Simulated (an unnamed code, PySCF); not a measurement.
Constitutional and geometric isomers with formula C5H12. Gas-phase values, no solvent. One relaxed conformer stands for each flexible species; it need not be the lowest. Strings in code marks are SMILES.

Quantity: electronic energy of isomers of C5H12 relative to `CC(C)(C)C`, in kJ/mol.

Level 1: frozen-core CCSD(T)/cc-pVDZ // B3LYP-D3(BJ)/def2-TZVP (unnamed code)
Level 2: LDA/cc-pVTZ // B3LYP-D3(BJ)/def2-TZVP (unnamed code)
Level 3: frozen-core MP2/6-31G* // B3LYP-D3(BJ)/def2-TZVP (PySCF)
Level 4: HF/3-21G // B3LYP-D3(BJ)/def2-TZVP (PySCF)

```tsv
species	level 2	level 3	level 4
`CCCCC` (C–C–C–C torsion -180°, C–C–C–C torsion 180°)	16.40	18.83	14.92
`CCC(C)C` (C–C–C–C torsion 63°)	10.83	14.76	13.27
```

Question: What does level 1 give for each?

Answer: 
- `CCCCC` (C–C–C–C torsion -180°, C–C–C–C torsion 180°): 15.78
- `CCC(C)C` (C–C–C–C torsion 63°): 12.50
